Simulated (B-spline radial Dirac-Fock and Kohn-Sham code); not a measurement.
## Form factor and incoherent scattering function of Hf¹³⁺

System: Hf¹³⁺ in the configuration [Kr] 4d10 4f11 5s2.

These are calculated numbers from a B-spline atomic structure program; the model is Dirac-Fock orbitals of the configuration average with a finite nucleus. f₀ is the Fourier transform of the spherical electron density, S the Waller-Hartree incoherent function, and s = sin θ/λ. The electron scattering factor follows from the Mott-Bethe formula f_e = 0.023934 Å⁻¹·(Z − f₀)/s².

```
s (Å⁻¹)      f₀       S  f_e (Å)
      0  59.000   0.000        –
   0.05  58.768   0.233  126.683
   0.06  58.666   0.334   88.650
   0.08  58.408   0.586   50.828
    0.1  58.081   0.903   33.314
   0.12  57.685   1.279   23.792
   0.16  56.703   2.178   14.302
    0.2  55.488   3.231    9.880
   0.25  53.692   4.677    7.011
   0.31  51.221   6.488    5.175
   0.39  47.588   8.873    3.841
   0.48  43.336  11.427    2.978
   0.61  37.426  14.913    2.224
   0.76  31.500  18.690    1.678
   0.95  25.682  22.975    1.228
   1.19  20.738  27.623    0.866
   1.49  17.097  32.605    0.592
   1.87  14.295  37.614    0.395
   2.35  11.441  42.001    0.262
   2.94   8.475  45.610    0.176
   3.69   6.136  48.789    0.116
   4.62   4.831  51.508    0.075
   5.79   3.890  53.780    0.049
```

f₀ starts at the number of electrons, 59, and has fallen to half at s ≈ 0.83 Å⁻¹. The sum of ⟨r²⟩ over the electrons is 12.67 bohr². For an ion f_e diverges as s goes to zero, because of the net charge.
